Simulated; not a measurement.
Values are calculated unless marked as measured or tabulated.
All-electron atom: the bohrium ion Bh+ in [Rn] 5f14 6d4 7s1 7d1 (not the ground configuration). Level of theory: scalar-relativistic Kohn-Sham, PBEsol, spin-polarised, spherical densities, finite nucleus; open shells are filled with parallel spins first (spin-orbit coupling, left out, can overturn this in heavy ions); Fermi nuclear charge, rms radius 5.97 fm (estimated from 0.836 A^(1/3) + 0.57 fm) (a radial shooting solver on a logarithmic mesh with Libxc functionals).

Normalised radial functions P(r) = r R(r), r in bohr:

```
   r/bohr * 6p up, o 7s down (the largest magnitude, 1.03, reaches the edge; | marks zero, & curves that meet)
0.0009263                             *o
 0.001533                             *o
 0.002559                             * o
 0.004235                             |*o
 0.007067                             |o*
   0.0117                             o   *
  0.01937                           o |    *
  0.03231                           o |   *
  0.05349                           * |o
  0.08925                      *      |  o
   0.1477                           o | *
   0.2465                           o |        *
   0.4081                *            |     o
   0.6809                       o     |*
    1.127                         o   |                          *
    1.881                             |              * o
    3.113                             | *            o
    5.195                             *  o
      8.6                             &
    14.35                             &
```

6p up: eigenvalue -58.395 eV, 4 radial nodes at r = 0.0484, 0.137, 0.308, 0.670 bohr, <r> = 1.33 bohr, 90 % of the charge inside 1.91 bohr. 7s down (empty): eigenvalue -15.947 eV, 6 radial nodes at r = 0.0113, 0.0488, 0.126, 0.273, 0.561, 1.24 bohr, <r> = 2.58 bohr, 90 % of the charge inside 3.69 bohr.

Timing: the calculation behind this took 0.41 s of wall time on one thread (processor not recorded).
